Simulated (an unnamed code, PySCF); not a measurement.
The PySCF input:
```python
from pyscf import gto, scf, dft

mol = gto.M(
    atom='''
F    -0.000000   -0.000000   -1.140698
H     0.000000    0.000000    0.000000
F     0.000000    0.000000    1.140698
''',
    basis='def2-svp',
    charge=-1,
    spin=0,
    verbose=4,
)

mf = dft.RKS(mol)
mf.xc = 'wb97x'
mf.grids.atom_grid = (99, 590)
mf.grids.prune = None
mf.kernel()
```

Q: Convert this to an input for the unnamed code.

A: Several could match; the one computed here: 
Unnamed-code input:
```yaml
crystal:
  periodic: [false, false, false]
  atoms:
    - {symbol: F, position_ang: [-0.00000000, -0.00000000, -1.14069843]}
    - {symbol: H, position_ang: [0.00000000, 0.00000000, 0.00000000]}
    - {symbol: F, position_ang: [0.00000000, 0.00000000, 1.14069843]}
basis:
  gaussian:
    orbitals: def2-SVP
hamiltonian:
  xc: {name: wB97X}
total_charge: -1
accuracy: high
```

Both were run: PySCF gave -200.104444 Eh and the unnamed code -200.104444 Eh, 0.000 mEh apart.
